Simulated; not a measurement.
Reactions of C₆H₁₅FSi (`CC[Si](F)(CC)CC`).

Isolated molecules relaxed with PBE0-D4/def2-TZVP; ΔE leaves out vibrations. CBS: MP2 limit from def2 TZ/QZ plus the TZ coupled-cluster correction, frozen cores. This one scheme is used for every species, atoms too. For atomizations the MP2-based limit and the directly extrapolated one differ by several kJ/mol either way, and by 10 to 25 for some Ge, Se and Sn compounds, so smaller differences from it don't rank the levels. No spin–orbit coupling; open shells (•) take unrestricted orbitals. Spin–orbit coupling would lower the free atoms: a little for C, F, Si. One conformer a species, not always the lowest.

(1) Order these by ΔE at CCSD(T)/CBS, lowest first. (Estimate.)
A. `CC[Si](F)(CC)CC` + NH₃ → `CC[Si](N)(CC)CC` + H–F
B. `CC[Si](F)(CC)CC` + HCl → `CC[Si](Cl)(CC)CC` + H–F
C. `CC[Si](F)(CC)CC` → `CCCC` + `CC[Si]F`
D. `CC[Si](F)(CC)CC` + `CC` → `CC[Si](CC)(CC)CC` + H–F
E. `CC[Si](F)(CC)CC` → 6 C• + F• + 15 H• + Si•
F. `CC[Si](F)(CC)CC` → `CCF` + `CC[Si]CC`

Largest T1 diagnostic: 0.013, for `CC[Si]F`.

Results:

(1) B (+28.9 kJ/mol), A (+96.1 kJ/mol), D (+154.5 kJ/mol), C (+234.7 kJ/mol), F (+459.4 kJ/mol), E (+9107.9 kJ/mol).

Wall times of runs on species here (2 to 29 atoms): PBE0-D4/def2-TZVP relaxation (12 runs), 0.65 to 45 s each on 2 to 5 threads, plus one NVIDIA H100 GPU for 4 of the runs; PBE0-D4/def2-TZVP vibrational analysis (8 runs), 1.2 s to 4.3 min each on 2 to 4 threads. The processor was AMD EPYC 7R13 (where recorded). Some hosts and some GPUs were shared, and the program was a development build.
